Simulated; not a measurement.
# Molecular dynamics of C₄H₁₁B

Input:

```yaml
crystal:
  periodic: [false, false, false]
  atoms:
    - { symbol: B, position_ang: [-0.6304, 0.2643, 0.3715] }
    - { symbol: C, position_ang: [1.1075, -0.0302, -0.2011] }
    - { symbol: C, position_ang: [1.0527, -1.0092, -1.3736] }
    - { symbol: C, position_ang: [-1.0849, 1.3634, -0.4569] }
    - { symbol: H, position_ang: [0.2257, 1.0573, -0.0546] }
    - { symbol: C, position_ang: [-1.0351, -0.3227, 1.7829] }
    - { symbol: H, position_ang: [1.7723, 0.7954, -0.4876] }
    - { symbol: H, position_ang: [1.5772, -0.5058, 0.6602] }
    - { symbol: H, position_ang: [2.0525, -1.3266, -1.6774] }
    - { symbol: H, position_ang: [0.5678, -0.5473, -2.2306] }
    - { symbol: H, position_ang: [0.4811, -1.8952, -1.1061] }
    - { symbol: H, position_ang: [-0.7304, 1.6136, -1.4491] }
    - { symbol: H, position_ang: [-1.9584, 1.9624, -0.2173] }
    - { symbol: H, position_ang: [-0.4279, 0.1068, 2.5793] }
    - { symbol: H, position_ang: [-2.0759, -0.1244, 2.0281] }
    - { symbol: H, position_ang: [-0.8939, -1.4017, 1.8325] }
magnetization:
  spin_polarized: true
basis:
  gaussian: { orbitals: "6-31G" }
hamiltonian:
  xc: blyp
  dispersion: d4
md:
  timestep: 0.5
  n_steps: 150
  ensemble: nve
  temperature: 100.0
  initial_velocities: maxwell_boltzmann
  seed: 338050
```

Command:

```bash
$ dft run input.yaml --threads 1 --pin off --max-ram 2048MiB --backend cpu --events-out ev --progress --plain --runs-dir out
```

It starts from a rough guess of a transition structure, not a stationary point.

Output, in part (step lines, the closing report, with atoms numbered from 0):

```
md step     0: t =     0.00 fs  T =   100.0 K  F+E_penalty+E_count = -4997.24218050 eV  E_kin = 0.180964 eV  conserved = -4997.06121650 eV  (27 SCF iters)
[... lines left out ...]
Total energy: -4999.00288992 eV, -183.7099677586 hartree
Atom 0 at    -0.388057     0.309786     0.343470 Å, force     1.887018    -0.719331     0.511361 eV/Å
Atom 1 at     1.126477    -0.261014    -0.072411 Å, force    -0.174032     1.459224     0.269948 eV/Å
Atom 2 at     0.910273    -1.038311    -1.335008 Å, force    -0.265643     0.201140    -2.459982 eV/Å
Atom 3 at    -1.196911     1.345219    -0.497317 Å, force     2.508783     3.920950    -0.650808 eV/Å
Atom 4 at    -2.252360     1.292878    -0.678482 Å, force    -0.920899    -1.142964    -1.114277 eV/Å
Atom 5 at    -0.883784    -0.194093     1.722328 Å, force    -0.091088     0.775862     2.269389 eV/Å
Atom 6 at     1.773106     0.559271    -0.501732 Å, force    -0.203796     0.085564     0.947716 eV/Å
Atom 7 at     1.777891    -0.811366     0.625939 Å, force    -0.572713     0.110951     0.685139 eV/Å
Atom 8 at     1.829001    -1.456946    -1.782699 Å, force     0.010790    -0.305511     0.219346 eV/Å
Atom 9 at     0.661222    -0.177364    -1.985812 Å, force    -0.438262    -0.710477    -0.971923 eV/Å
Atom 10 at     0.091420    -1.771433    -1.423959 Å, force     0.072955    -0.129223     0.387665 eV/Å
Atom 11 at    -1.378173     2.350963     0.111501 Å, force     1.027070    -1.377540    -0.032172 eV/Å
Atom 12 at    -0.496645     1.825925    -1.383617 Å, force    -2.070362    -1.349146     1.271052 eV/Å
Atom 13 at    -0.016708    -0.130860     2.507299 Å, force    -1.062152    -0.637927    -1.197752 eV/Å
Atom 14 at    -1.616645     0.543478     2.143189 Å, force    -0.153513    -0.452820    -0.151012 eV/Å
Atom 15 at    -1.378311    -1.196473     1.756463 Å, force     0.445843     0.271250     0.016308 eV/Å
Dipole moment:    -0.105105     0.096770     0.009227 e Å
```

The steps, from the saved trajectory:

| time (fs) | T (K) | potential energy less start (eV) | conserved less start (meV/atom) |
| --- | --- | --- | --- |
| 0 | 100 | 0.000 | 0.00 |
| 2.5 | 141 | -0.074 | -0.03 |
| 5 | 194 | -0.171 | -0.03 |
| 7.5 | 247 | -0.265 | 0.02 |
| 10 | 467 | -0.663 | 0.06 |
| 12.5 | 972 | -1.579 | -0.07 |
| 15 | 1422 | -2.396 | -0.28 |
| 17.5 | 1414 | -2.380 | -0.09 |
| 20 | 1291 | -2.157 | -0.12 |
| 22.5 | 1149 | -1.900 | -0.08 |
| 25 | 1161 | -1.922 | -0.18 |
| 27.5 | 984 | -1.602 | -0.22 |
| 30 | 979 | -1.597 | -0.39 |
| 32.5 | 844 | -1.349 | -0.12 |
| 35 | 760 | -1.195 | 0.03 |
| 37.5 | 1141 | -1.890 | -0.36 |
| 40 | 1038 | -1.697 | 0.03 |
| 42.5 | 1057 | -1.734 | -0.16 |
| 45 | 1042 | -1.707 | -0.12 |
| 47.5 | 1052 | -1.725 | -0.09 |
| 50 | 1012 | -1.656 | -0.32 |
| 52.5 | 769 | -1.211 | 0.03 |
| 55 | 897 | -1.445 | -0.23 |
| 57.5 | 822 | -1.306 | 0.03 |
| 60 | 1096 | -1.805 | -0.21 |
| 62.5 | 1243 | -2.072 | -0.23 |
| 65 | 1100 | -1.809 | -0.04 |
| 67.5 | 1094 | -1.799 | -0.06 |
| 70 | 1230 | -2.046 | -0.13 |
| 72.5 | 1271 | -2.123 | -0.22 |
| 75 | 1072 | -1.760 | -0.06 |

The run went to its last step. The conserved energy stayed within 0.48 meV per atom of its start (net change -0.06 meV per atom), so the integration is sound. The kinetic energy rose, since the run started high on the potential surface and went downhill. A run of 0.075 ps of so small a system gives no equilibrium averages. The orbitals were unrestricted but ended closed-shell. Limits of this set-up: no polarisation functions.

The planned step would form C2–H5 and break B1–C2, C4–H5. These pairs go: C2–H5 1.41 → 3.77 Å, B1–C2 1.85 → 1.67 Å, C4–H5 1.40 → 1.07 Å. In the last frame they stand as before the step (other bonds may differ from the relaxed reactants and products). Also parted: B1–H5 1.24 → 2.34 Å. It ends as one piece, C4H11B. Pairs count as bonded within 1.25 times the sum of covalent radii (0.12 Å more for H–H).

Last frame:

```xyz
16
Properties=species:S:1:pos:R:3
B -0.388 0.310 0.344
C 1.127 -0.261 -0.072
C 0.910 -1.038 -1.335
C -1.197 1.345 -0.497
H -2.252 1.293 -0.678
C -0.884 -0.194 1.722
H 1.773 0.559 -0.502
H 1.778 -0.811 0.626
H 1.829 -1.457 -1.783
H 0.661 -0.177 -1.986
H 0.091 -1.771 -1.424
H -1.378 2.351 0.112
H -0.497 1.826 -1.384
H -0.017 -0.131 2.507
H -1.617 0.543 2.143
H -1.378 -1.196 1.756
```

The run took 13 min on 1 thread of Arm Neoverse V1, on a shared host, peak memory 0.16 GiB.
